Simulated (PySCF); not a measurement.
The numbers below are computed, except where a source is named.
## CH9GeO2Si2

The system: CH9GeO2Si2, a small molecule (built as: Si site whose three back bonds go to OSiH3, GeH3, OCH3); neutral, doublet. The structure, one conformer, was relaxed in the gas phase by PBE0-D3(BJ)/def2-SVP. No frequency run checks that it is a minimum.

SMILES: CO[Si]([GeH3])O[SiH3]

```
atom   x (Å)   y (Å)   z (Å)
 Si1  -0.717  -0.289  -0.901
  O2   0.926  -0.532  -0.803
 Si3   2.394  -0.357  -0.052
 Ge4  -1.859  -2.075   0.230
  O5  -1.133   1.069  -0.025
  C6  -0.568   2.349  -0.084
  H7   2.963   0.991  -0.357
  H8   2.244  -0.494   1.428
  H9   3.322  -1.408  -0.557
 H10  -1.653  -3.388  -0.549
 H11  -3.365  -1.769   0.299
 H12  -1.312  -2.261   1.661
 H13   0.532   2.327   0.021
 H14  -0.976   2.953   0.740
 H15  -0.810   2.858  -1.034
```

EPR values by unrestricted B3LYP, IGLO-III on C O Si, def2-TZVP-core on Ge, pcH-1 on H (-core: s and p functions uncontracted, three tight s functions added).

Q: Predict g and the largest hyperfine couplings. Where does the spin sit?

A: g = 2.0001, 2.0025, 2.0041. The spin sits on Si1 (74 %, bonded to 1 Ge + 2 O) by Mulliken populations.
```csv
atom,isotope,isotropic (MHz),"dipolar, principal values (MHz)"
Si1,29Si,-673.4,"-120.7, 58.6, 62.1"
Ge4,73Ge,-83.6,"-15.4, 7.1, 8.2"
O2,17O,-56.7,"-16.5, 7.6, 8.9"
H12,1H,62.0,"-2.5, -0.1, 2.6"
O5,17O,-11.6,"-32.6, 15.8, 16.7"
Si3,29Si,-13.9,"-4.1, 1.9, 2.2"
```

Q: How do the isotropic couplings move with BHandHLYP?

A: Si1 -673.4 to -706.3 MHz, Ge4 -83.6 to -82.2 MHz, O2 -56.7 to -57.4 MHz, H12 62.0 to 61.1 MHz.

Hyperfine couplings lack scalar relativity, which matters from Cu on.

Cost: of two timed runs behind this (inputs of 15 atoms), the shorter took 4.1 min of wall time and the longer 4.6 min, on one thread of Arm Neoverse V1. The hosts were shared with other jobs, which can slow a run.
